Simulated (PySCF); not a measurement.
HF$_{5}$Si$_{2}$ (SMILES F[SiH](F)[Si](F)(F)F), singlet, at a GFN2-xTB geometry; PBE/6-31G, SS(V)PE(acetonitrile) in PySCF.

The PySCF input:
```python
from pyscf import gto, scf, dft, solvent

mol = gto.Mole()
mol.atom = '''
    Si   -1.34265287   -0.04257273   -0.23910327
    F    -1.92696244   -1.22562334    0.65694726
    F    -1.97215714    1.23940177    0.47096275
    Si    0.91629928    0.00827528   -0.10985777
    F     1.64882635    0.06998176    1.29581083
    F     1.54458674    1.23559291   -0.89776028
    F     1.58660468   -1.24905713   -0.81139906
    H    -1.95913373   -0.15249925   -1.54559868
'''
mol.basis = '6-31g'
mol.verbose = 4
mol.build()

mf = dft.RKS(mol)
mf.xc = 'pbe'
mf = mf.PCM()
mf.with_solvent.method = 'SS(V)PE'
mf.with_solvent.eps = 35.688
mf.kernel()
mf.analyze()
```

What the program printed (banner, timings and long lists left out):

```
PySCF version 2.14.0

[INPUT] verbose = 4
[INPUT] num. atoms = 8
[INPUT] num. electrons = 74
[INPUT] charge = 0
[INPUT] spin (= nelec alpha-beta = 2S) = 0
[INPUT] symmetry False subgroup None
[INPUT] Mole.unit = angstrom
[INPUT] Symbol           X                Y                Z      unit          X                Y                Z       unit  Magmom
[...]
nuclear repulsion = 505.965069899084
number of shells = 41
number of NR pGTOs = 206
number of NR cGTOs = 73
basis = 6-31g
ecp = {}

******** <class 'pyscf.solvent._attach_solvent.PCMRKS'> ********
method = PCMRKS
initial guess = minao
damping factor = 0
level_shift factor = 0
DIIS = <class 'pyscf.scf.diis.CDIIS'>
diis_start_cycle = 1
diis_space = 8
diis_damp = 0
SCF conv_tol = 1e-09
SCF conv_tol_grad = None
SCF max_cycles = 50
direct_scf = True
direct_scf_tol = 1e-13
XC library pyscf.dft.libxc version 7.1.2
    S. Lehtola, C. Steigemann, M. J. T. Oliveira, and M. A. L. Marques,  SoftwareX 7, 1–5 (2018)
XC functionals = pbe
    J. P. Perdew, K. Burke, and M. Ernzerhof,  Phys. Rev. Lett. 77, 3865 (1996)
    J. P. Perdew, K. Burke, and M. Ernzerhof,  Phys. Rev. Lett. 78, 1396 (1997)
    J. P. Perdew, K. Burke, and M. Ernzerhof,  Phys. Rev. Lett. 77, 3865 (1996)
    J. P. Perdew, K. Burke, and M. Ernzerhof,  Phys. Rev. Lett. 78, 1396 (1997)
radial grids:
    Treutler-Ahlrichs [JCP 102, 346 (1995); DOI:10.1063/1.469408] (M4) radial grids

becke partition: Becke, JCP 88, 2547 (1988); DOI:10.1063/1.454033
pruning grids: <function nwchem_prune>
grids dens level: 3
symmetrized grids: False
atomic radii adjust function: <function treutler_atomic_radii_adjust>
small_rho_cutoff = 0
******** <class 'pyscf.solvent.pcm.PCM'> (In testing) ********

WARN: PCM is an experimental feature. It is still in testing.
Features and APIs may be changed in the future.

lebedev_order = 29 (302 grids per sphere)
eps = 35.688
frozen = False
Set gradient conv threshold to 3.16228e-05
Initial guess from minao.
tot grids = 119480
PCM E_diel = -0.000582242857978979
Solvent Energy = -0.000582242857978979
init E= -1078.95605303714
[...]
PCM E_diel = -0.0255724740807415
Solvent Energy = -0.0255724740807415
cycle= 1 E= -1077.72037665398  delta_E= 1.24  |g|=  1.3  |ddm|= 2.79
[...]
PCM E_diel = -0.00297381861275667
Solvent Energy = -0.00297381861275667
cycle= 2 E= -1076.66895519084  delta_E= 1.05  |g|= 2.79  |ddm|= 3.76
[...]
PCM E_diel = -0.0132258888363408
Solvent Energy = -0.0132258888363408
cycle= 3 E= -1078.03723715034  delta_E= -1.37  |g|= 0.0942  |ddm|= 2.64
[...]
PCM E_diel = -0.0119540519433545
Solvent Energy = -0.0119540519433545
cycle= 4 E= -1078.03687193905  delta_E= 0.000365  |g|= 0.115  |ddm|= 0.189
[...]
PCM E_diel = -0.0120496908564306
Solvent Energy = -0.0120496908564306
cycle= 5 E= -1078.03899089086  delta_E= -0.00212  |g|= 0.0107  |ddm|= 0.09
[...]
PCM E_diel = -0.0121846071481071
Solvent Energy = -0.0121846071481071
cycle= 6 E= -1078.03901322081  delta_E= -2.23e-05  |g|= 0.00578  |ddm|= 0.0147
[...]
PCM E_diel = -0.0122167528798879
Solvent Energy = -0.0122167528798879
cycle= 7 E= -1078.03901875608  delta_E= -5.54e-06  |g|= 0.00112  |ddm|= 0.00515
[...]
PCM E_diel = -0.0122215061388498
Solvent Energy = -0.0122215061388498
cycle= 8 E= -1078.03901907251  delta_E= -3.16e-07  |g|= 0.000129  |ddm|= 0.00174
[...]
PCM E_diel = -0.0122213873165967
Solvent Energy = -0.0122213873165967
cycle= 9 E= -1078.03901907634  delta_E= -3.84e-09  |g|= 2.29e-05  |ddm|= 0.00021
[...]
PCM E_diel = -0.0122215599204467
Solvent Energy = -0.0122215599204467
cycle= 10 E= -1078.03901907645  delta_E= -1.07e-10  |g|= 7.58e-06  |ddm|= 3.9e-05
[...]
PCM E_diel = -0.0122216170321555
Solvent Energy = -0.0122216170321555
Extra cycle  E= -1078.03901907644  delta_E= 1.5e-11  |g|= 1.25e-05  |ddm|= 2.23e-05
converged SCF energy = -1078.03901907644
**** SCF Summaries ****
Total Energy =                       -1078.039019076435125
Nuclear Repulsion Energy =             505.965069899083915
One-electron Energy =                -2505.543611334063826
Two-electron Energy =                  921.551743975576869
Two-electron Coulomb Energy =         1015.633700539344090
DFT Exchange-Correlation Energy =      -94.081956563767235
HOMO-LUMO gap [eV] =                     6.410887304290312
**** MO energy ****
[...]
 ** Mulliken pop on meta-lowdin orthogonal AOs  **
 ** Mulliken pop  **
 ** Mulliken atomic charges  **
charge of    0Si =      0.90605
charge of    1F =     -0.42217
charge of    2F =     -0.42216
charge of    3Si =      1.19772
charge of    4F =     -0.40722
charge of    5F =     -0.41754
charge of    6F =     -0.41796
charge of    7H =     -0.01671
Dipole moment(X, Y, Z, Debye): -1.84694, -0.19695, -2.13871
```
